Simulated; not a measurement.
Program: an electronic-structure code.

input.yaml

```yaml
crystal:
  lattice:
    - [0.0, 5.43, 5.43]
    - [5.43, 0.0, 5.43]
    - [5.43, 5.43, 0.0]
  atoms:
    - { symbol: Si, position: [0.0, 0.0, 0.0] }
    - { symbol: Si, position: [0.125, 0.125, 0.125] }
    - { symbol: Si, position: [0.0, 0.0, 0.5] }
    - { symbol: Si, position: [0.125, 0.125, 0.625] }
    - { symbol: Si, position: [0.0, 0.5, 0.0] }
    - { symbol: Si, position: [0.125, 0.625, 0.125] }
    - { symbol: Si, position: [0.0, 0.5, 0.5] }
    - { symbol: Si, position: [0.125, 0.625, 0.625] }
    - { symbol: Si, position: [0.5, 0.0, 0.0] }
    - { symbol: Si, position: [0.625, 0.125, 0.125] }
    - { symbol: Si, position: [0.5, 0.0, 0.5] }
    - { symbol: Si, position: [0.625, 0.125, 0.625] }
    - { symbol: Si, position: [0.5, 0.5, 0.0] }
    - { symbol: Si, position: [0.625, 0.625, 0.125] }
    - { symbol: Si, position: [0.5, 0.5, 0.5] }
    - { symbol: Si, position: [0.625, 0.625, 0.625] }
    - { symbol: Ge, position: [0.3694029, 0.87252, 0.8735028] }
basis:
  ecutwfc: 420.0
kpoints:
  mp_grid: { grid: [2, 2, 2] }
hamiltonian:
  xc: pbesol
  pseudopotentials: { kind: paw, paw: { folder: soft_1 } }
scf:
  occupations: { method: gaussian, width: 0.02 }
  lower_state_search: "off"
  max_iter: 91
neb:
  images: 0
  f_tol: 0.05
  max_iterations: 8
  order_check: false
  final_atoms:
    - { symbol: Si, position: [0.0, 0.0, 0.0] }
    - { symbol: Si, position: [0.125, 0.125, 0.125] }
    - { symbol: Si, position: [0.0, 0.0, 0.5] }
    - { symbol: Si, position: [0.125, 0.125, 0.625] }
    - { symbol: Si, position: [0.0, 0.5, 0.0] }
    - { symbol: Si, position: [0.125, 0.625, 0.125] }
    - { symbol: Si, position: [0.0, 0.5, 0.5] }
    - { symbol: Si, position: [0.125, 0.625, 0.625] }
    - { symbol: Si, position: [0.5, 0.0, 0.0] }
    - { symbol: Si, position: [0.625, 0.125, 0.125] }
    - { symbol: Si, position: [0.5, 0.0, 0.5] }
    - { symbol: Si, position: [0.625, 0.125, 0.625] }
    - { symbol: Si, position: [0.5, 0.5, 0.0] }
    - { symbol: Si, position: [0.625, 0.625, 0.125] }
    - { symbol: Si, position: [0.5, 0.5, 0.5] }
    - { symbol: Si, position: [0.625, 0.625, 0.625] }
    - { symbol: Ge, position: [0.730651413, 0.7554164003, 0.7502944605] }
```

Command:

```bash
$ dft run input.yaml --threads 1 --pin off --max-ram 3072MiB --backend cpu --events-out ev --progress --plain --runs-dir out
```

Problem. What happens when this is run?

Solution. The input was rejected before any iteration.

```
Error: invalid value for `neb.images`: must be ≥ 1; got 0
```

Cost: the PBEsol path search behind this (17 atoms in its input) lasted 0.02 s of wall time on one thread of AMD EPYC 9R45 (Zen 5). The host was shared, and the program was a development build.
